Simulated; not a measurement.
CnHm (charge +1): gap (eV) at several levels, gas phase, relaxed structures. Clusters are the lowest isomers that short searches found in that spin, judged at the geometry's level. HOMO and LUMO are taken over both spins. Singlets are spin-restricted. The structures are stationary points that may keep the symmetry of their start. Remarks come from the PBE and PBE0 runs and from stability tests at other levels; not every state was tested.

| species | state | geometry | PBE-D4/def2-SVP | PBE-D4/def2-TZVP | r2SCAN-D4/def2-TZVP | B3LYP-D4/def2-TZVP | PBE0-D4/def2-SVP | PBE0-D4/def2-TZVP | remarks |
| --- | --- | --- | --- | --- | --- | --- | --- | --- | --- |
| C2H3⁺ | singlet | PBE0-D4/def2-TZVP | 3.31 | 3.31 | 3.94 | 5.35 | 5.87 | 5.87 | – |
| C4H2⁺ | doublet | PBE-D4/def2-TZVP | 0.29 | 0.32 | 0.88 | 1.97 | 2.42 | 2.46 | – |
| C4H5⁺ | singlet | PBE-D4/def2-SVP | 5.88 | 5.90 | 6.55 | 8.07 | 8.55 | 8.55 | – |
| C7H5⁺ | singlet | r2SCAN-D4/def2-SVP | 2.55 | 2.54 | 2.79 | 4.00 | 4.38 | 4.37 | restricted SCF unstable in HF |

Over the 4 species that have every level, the mean is 3.01 at PBE-D4/def2-SVP, 3.02 at PBE-D4/def2-TZVP, 3.54 at r2SCAN-D4/def2-TZVP, 4.85 at B3LYP-D4/def2-TZVP, 5.31 at PBE0-D4/def2-SVP, 5.31 at PBE0-D4/def2-TZVP. Orbital gaps grow with the share of exact exchange and aren't one observable across functionals.

Timing: 48 timed runs behind this (inputs of 5 to 12 atoms) took 0.15 to 10 s of wall time each (median 1 s), on 4 threads of Arm Neoverse V2. For example: PBE-D4/def2-TZVP single point (10 runs, 5 to 12 atoms), 0.35 to 10 s each; PBE-D4/def2-TZVP relaxation (6 atoms), 10 s. Each time covers all that its run computed. The hosts were shared, so the times are rough. The program was a development build.
